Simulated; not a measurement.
Coulomb parameter of the 5f shell of the uranium ion U3+ in the model configuration [Rn] 5f1 7p2, as a second difference U = [E(n + 0.5) + E(n - 0.5) - 2 E(n)] / (0.5)^2 with all orbitals relaxed. "Bare": the charge of the atom changes with n. "Screened": the 7p shell takes up the change at fixed total charge, which measures U(5f,5f) + U(7p,7p) - 2 U(5f,7p). Method: scalar-relativistic Kohn-Sham, r2SCAN, spin-unpolarised, spherical densities, finite nucleus; meta-GGA in the generalised Kohn-Sham scheme; Fermi nuclear charge, rms radius 5.8571 fm; computed with a radial shooting solver on a logarithmic mesh with Libxc functionals.

| case | configuration | E - E(n) (eV) |
|---|---|---|
| start | [Rn] 5f1 7p2 | 0.000 |
| bare +0.5 | [Rn] 5f1.5 7p2 | -17.740 |
| bare -0.5 | [Rn] 5f0.5 7p2 | 21.357 |
| screened +0.5 | [Rn] 5f1.5 7p1.5 | -8.963 |
| screened -0.5 | [Rn] 5f0.5 7p2.5 | 10.292 |

U(bare) = 14.468 eV, U(screened by 7p) = 5.314 eV, against the Slater integral F0(5f,5f) = 19.326 eV with frozen orbitals.

Timing: 5 timed runs behind this took 0.12 to 0.13 s of wall time each (median 0.12 s), on one thread (processor not recorded).
